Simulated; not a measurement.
Input (B3LYP-D3(BJ)/def2-TZVP):

Input:
```yaml
crystal:
  periodic: [false, false, false]
  atoms:
    - {symbol: B, position_ang: [-0.59466955, -0.06579735, 0.02132766]}
    - {symbol: N, position_ang: [0.94928187, -0.31666772, 0.06226545]}
    - {symbol: H, position_ang: [-1.09584127, -0.79508410, -0.82874843]}
    - {symbol: H, position_ang: [-0.86192544, 1.12433743, -0.26695491]}
    - {symbol: H, position_ang: [-1.06858853, -0.31655129, 1.12493801]}
    - {symbol: H, position_ang: [1.35771885, 0.34071774, 0.72539595]}
    - {symbol: H, position_ang: [1.33564978, -0.05105010, -0.84288576]}
basis:
  gaussian:
    orbitals: def2-TZVP
hamiltonian:
  xc: b3lyp
  dispersion: d3bj
total_charge: -1
relax: {f_tol: 0.002, max_steps: 150}
```

Output:

```
WARN dft: RAYON_NUM_THREADS=1 ignored (pool sized by the plan → 1); use --threads N
Functional definition: B3LYP
integrals: 0.02 GiB planned
544 factors; their error is unknown
mean field: 0.20 GiB planned
mean field evaluation 1: about -2247.5120 eV, gradient 2.7e1 eV
mean field evaluation 2: about -2246.0373 eV, gradient 3.8e1 eV
mean field evaluation 4: about -2249.6196 eV, gradient 1.6e0 eV
mean field evaluation 8: about -2249.6260 eV, gradient 2.3e-2 eV
mean field evaluation 16: about -2249.6220 eV, gradient 1.6e-5 eV
mean field -2249.62204607 eV, -82.6720853446 hartree, gradient 1.6e-5 eV, S^2 0.000000; 0 other end points of the search recorded, 0 dependent functions left out
the calculation of the forces begins
reference -2249.62229714 eV, -82.6720945710 hartree; 9, 9 occupied and 83, 83 virtual orbitals, 544 factors
relax step   1: F+E_penalty+E_count = -2249.74616985 eV  Δ(F+E_penalty+E_count) = +0.000e0 eV  max|allowed force component| = 2.183e-1 eV/Å  Δτ_max = 0.0000 Å  (25 SCF iters, accepted)
these checks for a lower state are left out or cut short: starts, cluster_reference, orbital_swaps, neighbouring_geometries, increment
integrals: 0.02 GiB planned
544 factors; their error is unknown
mean field: 0.20 GiB planned
mean field -2249.63494187 eV, -82.6725592564 hartree, gradient 1.5e-5 eV, S^2 0.000000; 0 other end points of the search recorded, 0 dependent functions left out
the calculation of the forces begins
reference -2249.63519338 eV, -82.6725684993 hartree; 9, 9 occupied and 83, 83 virtual orbitals, 544 factors
relax step   2: F+E_penalty+E_count = -2249.75855773 eV  Δ(F+E_penalty+E_count) = -1.239e-2 eV  max|allowed force component| = 9.273e-2 eV/Å  Δτ_max = 0.0502 Å  (29 SCF iters, accepted)
these checks for a lower state are left out or cut short: starts, cluster_reference, orbital_swaps, neighbouring_geometries, increment
integrals: 0.02 GiB planned
544 factors; their error is unknown
mean field: 0.20 GiB planned
mean field -2249.63616615 eV, -82.6726042478 hartree, gradient 1.5e-5 eV, S^2 0.000000; 0 other end points of the search recorded, 0 dependent functions left out
the calculation of the forces begins
reference -2249.63641804 eV, -82.6726135046 hartree; 9, 9 occupied and 83, 83 virtual orbitals, 544 factors
relax step   3: F+E_penalty+E_count = -2249.75980172 eV  Δ(F+E_penalty+E_count) = -1.244e-3 eV  max|allowed force component| = 2.568e-2 eV/Å  Δτ_max = 0.0061 Å  (30 SCF iters, accepted)
these checks for a lower state are left out or cut short: starts, cluster_reference, orbital_swaps, neighbouring_geometries, increment
integrals: 0.02 GiB planned
544 factors; their error is unknown
mean field: 0.20 GiB planned
mean field evaluation 32: about -2249.6402 eV, gradient 1.5e-4 eV
mean field -2249.63629757 eV, -82.6726090775 hartree, gradient 1.5e-5 eV, S^2 0.000000; 0 other end points of the search recorded, 0 dependent functions left out
the calculation of the forces begins
reference -2249.63654954 eV, -82.6726183371 hartree; 9, 9 occupied and 83, 83 virtual orbitals, 544 factors
relax step   4: F+E_penalty+E_count = -2249.75991115 eV  Δ(F+E_penalty+E_count) = -1.094e-4 eV  max|allowed force component| = 1.345e-2 eV/Å  Δτ_max = 0.0023 Å  (30 SCF iters, accepted)
these checks for a lower state are left out or cut short: starts, cluster_reference, orbital_swaps, neighbouring_geometries, increment
integrals: 0.02 GiB planned
544 factors; their error is unknown
mean field: 0.20 GiB planned
mean field -2249.63633111 eV, -82.6726103099 hartree, gradient 1.3e-5 eV, S^2 0.000000; 0 other end points of the search recorded, 0 dependent functions left out
the calculation of the forces begins
reference -2249.63658305 eV, -82.6726195686 hartree; 9, 9 occupied and 83, 83 virtual orbitals, 544 factors
relax step   5: F+E_penalty+E_count = -2249.75993021 eV  Δ(F+E_penalty+E_count) = -1.906e-5 eV  max|allowed force component| = 1.971e-3 eV/Å  Δτ_max = 0.0015 Å  (22 SCF iters, accepted)
integrals: 0.02 GiB planned
544 factors; their error is unknown
mean field: 0.20 GiB planned
mean field -2249.63633111 eV, -82.6726103099 hartree, gradient 1.6e-5 eV, S^2 0.000000; 1 other end points of the search recorded, 0 dependent functions left out
the calculation of the forces begins
reference -2249.63658305 eV, -82.6726195686 hartree; 9, 9 occupied and 83, 83 virtual orbitals, 544 factors
Total energy: -2249.76018216 eV, -82.6771617520 hartree
Atom 0 at    -0.593916    -0.052974     0.018038 Å, force     0.001631     0.001364    -0.000398 eV/Å
Atom 1 at     0.957911    -0.309430     0.059339 Å, force     0.000036    -0.000375     0.000042 eV/Å
Atom 2 at    -1.110934    -0.796194    -0.828779 Å, force    -0.000061    -0.000922    -0.000537 eV/Å
Atom 3 at    -0.912961     1.126514    -0.267854 Å, force    -0.000778     0.000826    -0.000193 eV/Å
Atom 4 at    -1.083498    -0.314873     1.126423 Å, force     0.000042    -0.000441     0.000863 eV/Å
Atom 5 at     1.393567     0.325973     0.724646 Å, force    -0.000386     0.000170     0.001971 eV/Å
Atom 6 at     1.371457    -0.059112    -0.836476 Å, force    -0.000484    -0.000622    -0.001748 eV/Å
Dipole moment:     0.709583     0.174999    -0.053221 e Å
```
